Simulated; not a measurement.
Valence configurations of the rutherfordium ion Rf3+ (all share [Rn]). All-electron calculation, Dirac Kohn-Sham, LDA (Slater exchange, Perdew-Wang correlation), spin-unpolarised, spherical densities, finite nucleus; open shells fill j = l - 1/2 first; Fermi nuclear charge, rms radius 5.95 fm (estimated from 0.836 A^(1/3) + 0.57 fm). Program: a radial shooting solver on a logarithmic mesh with Libxc functionals. Order these by energy: 5f13 7s1 7p1; 5f12.5 7s0.5 7p2; 5f13.5 6d0.5 7s1; 5f12 6d1 7s2; 5f14 7p1; 5f13 7s2; 5f14 7s1; 5f13 6d1 7s1; 5f13.5 7s1.5; 5f12 7s1 7p2.

Answer. From the lowest, in eV above it: 5f14 7s1 0.000; 5f14 7p1 6.265; 5f13.5 6d0.5 7s1 8.570; 5f13.5 7s1.5 8.714; 5f13 6d1 7s1 18.032; 5f13 7s2 18.838; 5f13 7s1 7p1 25.521; 5f12 6d1 7s2 41.322; 5f12.5 7s0.5 7p2 44.274; 5f12 7s1 7p2 57.803. NIST lists [Rn] 5f14 7s1 as the ground configuration; this level of theory agrees among the configurations tried. The energies are those of spherical spin-averaged densities, not of single terms.

Time and hardware: 10 timed runs behind this took 0.22 to 0.35 s of wall time each (median 0.32 s), on one thread (processor not recorded).
